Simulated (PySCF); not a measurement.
One of the candidates below gave these computed data.

All candidates are C3H7NSSi2.

| technique | computed result |
| --- | --- |
| NMR, other nuclei | isotropic shieldings of nuclei other than C and H, by class: -97 (1 N), 359 (1 Si), 385 (1 Si), 677 (1 S) ppm [GIAO PBE0/pcSseg-1] |
| Polarisability | 105.6 au [CAM-B3LYP/def2-SVPD] |
| Dipole | 2.74 D [CAM-B3LYP/def2-SVPD] |
| 13C NMR | chemical shifts (computed TMS as zero) by class: 124.4 (1 C), 18.7 (1 C), -5.9 (1 C) ppm [GIAO PBE0/pcSseg-1] |
| Rotational structure | rotational constants A, B, C: 2.885, 0.931, 0.774 GHz [GFN2-xTB] |
| Triplet | lowest triplet excitation (Tamm–Dancoff): 4.95 eV [TDA CAM-B3LYP/def2-SVPD] |
| UV, strongest line | among the 8 lowest singlet transitions: S5 at 6.86 eV (181 nm, f = 0.038) [TDDFT CAM-B3LYP/def2-SVPD] |

The electronic properties come from PySCF, for the isolated species, density fitting. Levels stand in brackets. The structure is a single GFN2-xTB conformer in the gas phase; no vibrational or solvent corrections. Each NMR value is the plain mean over a class of atoms that symmetry, rotation or inversion makes alike.

Question: Which candidate is it?
A. `N#C[Si@H]1C[SiH2]SC1`
B. `N#C[C@@]1([SiH3])C[Si@@H]1S`
C. `N#C/C=C/[SiH2]S[SiH3]`

Answer: A. It is `N#C[Si@H]1C[SiH2]SC1`. Numbering: `[N:1]#[C:2][Si@H:3]1[CH2:4][SiH2:5][S:6][CH2:7]1`. Its formula, C3H7NSSi2, gives 3 degrees of unsaturation: 1 ring and 2 π bonds in the structure found. 3 carbons fall into 3 classes; from least to most shielded: cyano carbon [C2] (124.4 ppm), ring sp3 carbon bound to sulfur [C7] (18.7 ppm), ring sp3 carbon bound to silicon [C4] (-5.9 ppm). The other shieldings belong to: -97 ppm, cyano nitrogen [N1]; 359 ppm, SiH2 silicon [Si5]; 385 ppm, SiH silicon [Si3]; 677 ppm, sulfur bonded to C and Si [S6]. The optimised geometry has point group C1 and is an asymmetric top.

The others, at the same levels:
- `N#C[C@@]1([SiH3])C[Si@@H]1S` fails: its computed strongest line among the 8 lowest singlet transitions is S3 at 6.27 eV (198 nm, f = 0.126) (against S5 at 6.86 eV), static isotropic polarisability is 111.2 au (against 105.6 au) and rotational constant A is 2.157 GHz (against 2.885 GHz).
- `N#C/C=C/[SiH2]S[SiH3]` fails: its computed 13C shifts are 154.5 (1 C), 127.3 (1 C), 122.2 (1 C) ppm, rotational constant A is 4.965 GHz (against 2.885 GHz) and smallest rotational constant is 0.488 GHz (against 0.774 GHz).

Each candidate is one conformer, not necessarily the lowest. Dipoles, sizes and rotational constants follow the conformer. The torsions of the flexible species, by atom-mapped SMILES:
- `[N:1]#[C:2][C@@:3]1([SiH3:4])[CH2:5][Si@@H:6]1[SH:7]`: H–S7–Si6–C5 69°
- `[N:1]#[C:2]/[CH:3]=[CH:4]/[SiH2:5][S:6][SiH3:7]`: C3–C4–Si5–S6 0°, C4–Si5–S6–Si7 179°

The conformers of `N#C[Si@H]1C[SiH2]SC1` aren't listed.

Wall-clock times with 14 atoms in the input: PBE0/pcSseg-1 NMR shielding (2 runs), 30 to 56 s each; TDDFT B3LYP/def2-SVPD, 74 s; TDDFT CAM-B3LYP/def2-SVPD (2 runs), 83 to 87 s each. They ran on one thread of Arm Neoverse N1 or Arm Neoverse V2. Each time covers all that its run computed. The hosts were shared, so the times are rough.
